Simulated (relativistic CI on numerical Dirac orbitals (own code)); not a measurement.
Radial Dirac CI calculation of Ce⁺.

Command:

```sh
python run_levels.py task.json out
```

Input:

```
atom Ce  Z=58  charge=1  electrons=57
nucleus A=140  rms_radius_fm=4.8771
hamiltonian dirac-coulomb  breit=on  qed=on  c_scale=1
orbitals kli  potential=per-configuration
slater_scale 1.2
correlation none
mixing on
grid step=0.02 r_max=129.7
scf mixing=0.2 start=green max_iterations=150 tolerance=2e-08 node_fill=0.05
configurations
  [Xe] 4f 5d2
  [Xe] 4f 6s2
  [Xe] 4f2 6s
end
```

Output:

```
SCF 1: [Xe] 4f 5d2
 iter      energy (Ha)   residual   last orbital (Ha)
    1     -8855.767596   1.21e+00     -0.43289
    2     -8858.445560   8.60e-01     -0.39125
    3     -8860.634583   2.49e-01     -0.34797
    4     -8860.634796   2.49e-01     -0.34806
    5     -8860.638098   2.50e-01     -0.34895
    6     -8860.856896   9.31e-02     -0.53394
    7     -8860.857302   7.97e-02     -0.48666
    8     -8860.857069   6.29e-02     -0.45540
    9     -8860.857796   2.50e-02     -0.39689
   10     -8860.857306   9.50e-03     -0.38511
   11     -8860.857146   9.63e-04     -0.37350
   12     -8860.857146   1.28e-03     -0.37409
   13     -8860.857136   4.99e-05     -0.37248
   14     -8860.857136   1.11e-05     -0.37241
   15     -8860.857134   3.75e-07     -0.37242
   16     -8860.857134   2.54e-07     -0.37242
   17     -8860.857134   7.25e-08     -0.37242
   18     -8860.857134   5.14e-08     -0.37242
   19     -8860.857134   7.87e-09     -0.37242
SCF 2: [Xe] 4f 6s2
 iter      energy (Ha)   residual   last orbital (Ha)
    1     -8855.938106   1.20e+00     -0.41854
    2     -8858.463938   8.52e-01     -0.40601
    3     -8860.660510   2.95e-01     -0.38988
    4     -8860.660072   2.96e-01     -0.38949
    5     -8860.830685   1.06e-01     -0.58617
    6     -8860.841050   1.20e-01     -0.57944
    7     -8860.841086   1.26e-01     -0.58804
    8     -8860.841141   2.06e-02     -0.40494
    9     -8860.840668   4.41e-03     -0.39571
   10     -8860.840330   1.66e-03     -0.40011
   11     -8860.840304   4.76e-04     -0.39676
   12     -8860.840304   1.96e-04     -0.39786
   13     -8860.840309   2.53e-06     -0.39754
   14     -8860.840309   1.04e-06     -0.39754
   15     -8860.840309   2.27e-07     -0.39754
   16     -8860.840309   1.98e-08     -0.39754
SCF 3: [Xe] 4f2 6s
 iter      energy (Ha)   residual   last orbital (Ha)
    1     -8855.110937   1.26e+00     -0.41854
    2     -8858.242793   8.80e-01     -0.39328
    3     -8860.275681   2.84e-01     -0.36019
    4     -8859.504236   4.81e-01     -0.35295
    5     -8860.097937   3.79e-01     -0.36859
    6     -8860.801578   7.94e-02     -0.40061
    7     -8860.801238   7.89e-02     -0.40066
    8     -8860.801249   7.88e-02     -0.40085
    9     -8860.732701   1.75e-01     -0.42801
   10     -8860.772003   1.47e-01     -0.41007
   11     -8860.739613   1.77e-01     -0.41641
   12     -8860.766084   8.09e-02     -0.48064
   13     -8860.773916   7.20e-02     -0.50203
   14     -8860.795082   2.27e-02     -0.53266
   15     -8860.792182   2.72e-02     -0.53330
   16     -8860.800068   1.32e-02     -0.54083
   17     -8860.797089   3.61e-02     -0.53164
   18     -8860.799174   5.16e-02     -0.51813
   19     -8860.803482   2.21e-02     -0.52645
   20     -8860.801295   4.47e-03     -0.53391
   21     -8860.800400   9.63e-03     -0.52915
   22     -8860.801209   4.84e-03     -0.52981
   23     -8860.800028   1.07e-02     -0.52438
      ... 6 steps not shown
   30     -8860.802004   1.27e-04     -0.53124
   31     -8860.802002   1.72e-05     -0.53125
   32     -8860.802002   1.18e-05     -0.53125
   33     -8860.802001   3.22e-06     -0.53126
   34     -8860.802001   5.00e-07     -0.53126
   35     -8860.802001   8.49e-07     -0.53126
   36     -8860.802001   3.05e-07     -0.53126
   37     -8860.802001   2.26e-07     -0.53126
   38     -8860.802001   1.34e-07     -0.53126
   39     -8860.802001   2.60e-08     -0.53126
   40     -8860.802001   2.28e-08     -0.53126
   41     -8860.802001   1.51e-08     -0.53126
orbital energies (Ha): 4d5/2 -4.2393  5s -1.7262  5p1/2 -1.1670  5p3/2 -1.0701  4f5/2 -0.4392  4f7/2 -0.4272  5d3/2 -0.3797  5d5/2 -0.3724
configuration averages (Ha): Dirac-Coulomb, Breit, QED
  4f 5d2                       -8860.857134    7.389512    4.928056
  4f 6s2                       -8860.840309    7.390321    4.928772
  4f2 6s                       -8860.802001    7.386799    4.927987
levels: no., configuration, term, J, E (cm-1), weight
   1 4f 5d2                 4H*  7/2              0.0  0.81
   2 4f 5d2                 4H*  9/2            921.5  0.82
   3 4f 5d2                 4I*  9/2           1790.0  0.97
   4 4f 5d2                 4H*  11/2          2112.9  0.97
   5 4f 5d2                 2G*  7/2           2319.7  0.75
   6 4f 5d2                 2G*  9/2           2499.8  0.81
   7 4f 5d2                 4I*  11/2          2783.3  0.96
   8 4f 5d2                 4H*  13/2          3200.3  0.93
   9 4f 5d2                 4I*  13/2          3970.6  0.94
  10 4f 5d2                 4D*  1/2           4571.2  0.91
  11 4f 5d2                 4D*  3/2           5033.1  0.97
  12 4f 5d2                 4D*  5/2           5146.8  0.50
  13 4f 5d2                 2F*  7/2           5286.1  0.47
  14 4f 5d2                 4I*  15/2          5308.9  1.00
lowest total energy -8848.605098 Ha
end: converged
```

Against the reference input this run has: SCF mixing 0.2, Slater scale 1.2, grid step 0.02. The reference run ends at -8848.595845 Ha with Breit and QED terms.

With so few configurations and no correlation, terms lie too far apart (by 10 to 50 % or more near neutrality), their order can be wrong, and levels of other configurations are missing. Terms and fine structure of an open d or f shell near neutrality can be off by tens of per cent either way.
